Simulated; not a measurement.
Stepwise reaction of `C#C[SiH](Cl)Cl` with methanol, as a gas-phase model of exchange steps in deposition or etching. ΔE in kJ/mol.

Computed with an electronic-structure code on PBE0-D4/def2-TZVP structures; ΔE is electronic, products minus reactants. CCSD(T)/CBS adds triple-zeta CCSD(T) − MP2 to the extrapolated MP2 energy (def2 sets, frozen cores). This one scheme is used for every species. DFT in def2-TZVPP. B3LYP here is the variant with VWN-RPA as its local correlation; programs differ in this. One conformer a species, not always the lowest.

| step | reaction | PBE-D4 | B3LYP-D4 | ωB97M-V | CCSD(T)/CBS |
| --- | --- | --- | --- | --- | --- |
| 1 | `C#C[SiH](Cl)Cl` + CH₃OH → `C#C[SiH](Cl)OC` + HCl | -7.6 | -17.5 | -15.0 | -15.5 |
| 2 | `C#C[SiH](Cl)OC` + CH₃OH → `C#C[SiH](OC)OC` + HCl | 3.9 | -5.8 | -3.7 | -4.3 |

**Question.** By hand: ΔE of the 2 steps together at CCSD(T)/CBS.

**Answer.** (-15.5) + (-4.3) = -19.8 kJ/mol, or -9.9 kJ/mol a step.

In ΔE each step is higher than the one before. PBE-D4 differs from CCSD(T)/CBS by 7.9 to 8.2 kJ/mol a step. Isolated molecules leave out the surface, adducts and barriers. Largest T1 diagnostic: 0.012.

Wall times of runs on species here: PBE0-D4/def2-TZVP vibrational analysis (4 runs), 1.5 s to 4.8 min each. They ran on 2 to 4 threads (processor not recorded). Development build of the program.
